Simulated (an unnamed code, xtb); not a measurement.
PBE against PBE0 for H6OSi3, multiplicity 1. Each level is taken at its own relaxed geometries (xtb for GFN2-xTB; the unnamed code for the rest; where no basis is named, def2-TZVP; DFT functionals carry a dispersion term only where D3 is named).

The structure compared is the lowest at PBE0 among those that both levels reach and that pass the checks made (modes over 15 cm⁻¹, clear bonding, no singlet with degenerate open orbitals and, where defined, T1 under 0.022 for singlets or 0.03 for open shells and <S²> within 0.1 of the pure value). Its geometry at PBE:

```xyz
10

Si     1.9214     0.2506     0.3680
Si    -2.1106     0.1743    -0.0078
O     -1.1848    -1.2510     0.2140
Si    -0.0736    -0.3154    -0.7266
H      2.6660     1.2318    -0.4831
H      1.6124     0.8771     1.6895
H      2.7873    -0.9520     0.5836
H     -3.3588    -0.0352    -0.8018
H     -2.4059     0.9102     1.2585
H      0.1466    -0.8905    -2.0943
```
Charge 0, spin multiplicity 1.

```tsv
quantity	GFN2-xTB	PBE	PBE0
O/[SiH]=[SiH]/[SiH3] (C1) above [SiH3][Si@H]1O[SiH2]1 (C1) (kcal/mol)	-	16.9	___
[SiH3]O[Si][SiH3] (Cs) above [SiH3][Si@H]1O[SiH2]1 (C1) (kcal/mol)	-	3.2	___
O[Si](=[SiH2])[SiH3] (C1) above [SiH3][Si@H]1O[SiH2]1 (C1) (kcal/mol)	-	19.0	___
mean O–Si bond (Å)	1.701	1.722	___
mean Si–H bond (Å)	1.464	1.496	___
shortest Si–Si bond (Å)	2.255	2.215	___
longest Si–Si bond (Å)	2.292	2.345	___
highest mode (cm⁻¹)	2321	2176	___
harmonic zero-point energy (kcal/mol)	32.45	33.17	34.41
```

### Question
Estimate the withheld PBE0 values from the levels shown.

### Answer

- O/[SiH]=[SiH]/[SiH3] (C1) above [SiH3][Si@H]1O[SiH2]1 (C1) (kcal/mol), PBE0: 19.1
- [SiH3]O[Si][SiH3] (Cs) above [SiH3][Si@H]1O[SiH2]1 (C1) (kcal/mol), PBE0: 2.5
- O[Si](=[SiH2])[SiH3] (C1) above [SiH3][Si@H]1O[SiH2]1 (C1) (kcal/mol), PBE0: 21.8
- mean O–Si bond (Å), PBE0: 1.699
- mean Si–H bond (Å), PBE0: 1.486
- shortest Si–Si bond (Å), PBE0: 2.198
- longest Si–Si bond (Å), PBE0: 2.336
- highest mode (cm⁻¹), PBE0: 2242

PBE − PBE0: O/[SiH]=[SiH]/[SiH3] (C1) above [SiH3][Si@H]1O[SiH2]1 (C1) (kcal/mol) -2.2; [SiH3]O[Si][SiH3] (Cs) above [SiH3][Si@H]1O[SiH2]1 (C1) (kcal/mol) +0.6; O[Si](=[SiH2])[SiH3] (C1) above [SiH3][Si@H]1O[SiH2]1 (C1) (kcal/mol) -2.8; mean O–Si bond (Å) +0.023; mean Si–H bond (Å) +0.010; shortest Si–Si bond (Å) +0.017; longest Si–Si bond (Å) +0.008; highest mode (cm⁻¹) -66; harmonic zero-point energy (kcal/mol) -1.24.

A dash: that level gave no like point that passes the checks.

Energy differences are electronic, without zero-point terms. The ab initio and DFT runs are restricted. Only some starts were tried; other isomers or loose complexes may lie lower. Modes are matched by rank, not by symmetry. 

PBE0 is itself an approximate functional, so these are differences between two approximations. Differences are taken before rounding.
Bonds are judged by distance (1.2 times the sum of covalent radii, 1.32 for bridging hydrogen, 1.5 where pieces are held stiffly; atoms across a flat four-ring of two O, N, S or halogen bridges, and doubly bridged s-block atoms, are not joined).
